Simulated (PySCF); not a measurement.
C$_{4}$H$_{12}$BN$_{2}$, charge +1, singlet, at a GFN2-xTB geometry (a state made from the parent by changing its charge). Base run: PBE0/6-31G run with PySCF.

PySCF was given this input:
```python
from pyscf import gto, scf, dft

mol = gto.Mole()
mol.atom = '''
    C     2.016759    0.231512    1.382941
    N     1.322343   -0.022053    0.126667
    C     2.233796   -0.302400   -0.975781
    B     0.000000    0.000000   -0.000000
    N    -1.322343    0.022053   -0.126667
    C    -2.080249    1.219616   -0.467481
    C    -2.170305   -1.148728    0.060322
    H     2.681477    1.088216    1.265848
    H     1.308425    0.436397    2.181440
    H     2.615777   -0.639622    1.650909
    H     1.683503   -0.486295   -1.894844
    H     2.901235    0.547613   -1.122437
    H     2.835534   -1.180225   -0.737375
    H    -2.633743    1.050259   -1.391855
    H    -1.418148    2.071405   -0.599366
    H    -2.792084    1.439777    0.328964
    H    -1.573780   -2.021507    0.312770
    H    -2.724928   -1.347768   -0.857437
    H    -2.883268   -0.958249    0.863382
'''
mol.basis = '6-31g'
mol.charge = 1
mol.spin = 0
mol.verbose = 4
mol.build()

mf = dft.RKS(mol)
mf.xc = 'pbe0'
mf.kernel()
```

Variants of this job, named by their change:

```
change                                         ΔE vs base (mEh)  fitting functions
---------------------------------------------  ----------------  -----------------
base                                                      0.000                  -
auxbasis = def2-tzvp-ri                                  -0.246                712
auxbasis = def2-svp-ri                                      [?]                [?]
auxbasis = even-tempered beta=3.0                       -13.527                412
auxbasis = cc-pvtz-ri                                    -0.320                927
only_dfj = on; auxbasis = def2-universal-jfit            -0.255                475
auxbasis = even-tempered beta=2.0                           [?]                [?]
auxbasis = cc-pvqz-jkfit                                 -0.026               1354
auxbasis = def2-universal-jkfit                          -0.088                745
auxbasis = even-tempered beta=1.6                           [?]                [?]
```

Some entries are withheld; supply them.


- auxbasis = def2-svp-ri, ΔE vs base (mEh): -10.980
- auxbasis = def2-svp-ri, fitting functions: 504
- auxbasis = even-tempered beta=2.0, ΔE vs base (mEh): -8.795
- auxbasis = even-tempered beta=2.0, fitting functions: 614
- auxbasis = even-tempered beta=1.6, ΔE vs base (mEh): -7.885
- auxbasis = even-tempered beta=1.6, fitting functions: 906

A fitting set is made for a task (jfit for Coulomb, jkfit for Coulomb and exchange, ri for correlation) and for a family of orbital bases.
